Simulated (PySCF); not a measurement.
Species: C₇H₄F₄OS.
Z-matrix (Å and degrees, GFN2-xTB geometry), rows numbered from 1:
```
F 
C   1  1.3424
C   2  1.3823  1  119.60
C   3  1.3804  2  118.52  1   179.93
C   4  1.3914  3  121.05  2    -0.03
S   5  1.7587  4  118.41  3  -179.94
C   5  1.3981  4  119.02  3     0.00
O   7  1.4086  5  115.82  4  -179.96
C   8  1.3216  7  120.66  5  -178.91
F   9  1.3409  8  114.15  7    60.57
F   9  1.3285  8  108.16  7   179.50
F   9  1.3410  8  114.19  7   -61.59
C   7  1.3817  5  120.75  4     0.03
H   3  1.0774  2  120.07  1    -0.07
H   4  1.0783  3  120.41  2   179.93
H   6  1.3278  5   96.63  4  -179.54
H  13  1.0777  2  118.69  1     0.10
```

Probes without a nucleus sit at each ring's centroid and 1 Å off its mean plane on both sides; NICS is minus the shielding there, NICSzz its component along the normal. Level: GIAO PBE0/pcSseg-1 (PySCF, non-relativistic, gas phase) on the GFN2-xTB geometry, one conformer.

Ring bond lengths (Å), with Mayer bond orders in brackets: C2–C3 1.382 (1.44), C3–C4 1.380 (1.44), C4–C5 1.391 (1.41), C5–C7 1.398 (1.28), C7–C13 1.382 (1.39), C13–C2 1.386 (1.43).

Task: What do the NICS probes read (ppm)?

Result: 
```json
{"ring": "C2–C3–C4–C5–C7–C13", "type": "6-membered carbocycle; formal bonds all aromatic", "NICS(0)": "-11.1", "NICS(1), two faces": "-10.7 / -10.7", "NICS(1)zz, two faces": "-24.3 / -24.3", "rms pucker (Å)": "0.00", "centre to ring atoms, mean (Å)": "1.39"}
```

Task: What can be read from them?

Result: 
- C2–C3–C4–C5–C7–C13: mean NICS(1)zz -24.3 ppm, shielded, aromatic by this magnetic criterion (flat ring, no four-coordinate atom).

Task: How equal are the bonds by HOMA? HOMA = 1 − mean of α(R − Ropt)² over the ring bonds, with Krygowski's 1993 parameters (CC: Ropt 1.388 Å, α 257.7 Å⁻²).

Result: 
- C2–C3–C4–C5–C7–C13: HOMA 0.99 = 1 − EN − GEO, with mean bond length 1.387 Å, EN = α(Ropt − mean)² = 0.000 and GEO = α × variance = 0.010. The geometric and the magnetic index point the same way.

Task: List the ring angles and the Hirshfeld charges of the ring atoms.

Result: 
- C2–C3–C4–C5–C7–C13: C2 122.2° (+0.091 e), C3 118.5° (-0.063 e), C4 121.0° (-0.047 e), C5 119.0° (-0.032 e), C7 120.7° (+0.063 e), C13 118.5° (-0.089 e); sum 720.0° against 720° for a flat convex ring.

The PBE0/pcSseg-1 NMR shielding run behind this (17 atoms in its input) needed 57 s of wall time on one thread (processor not recorded).
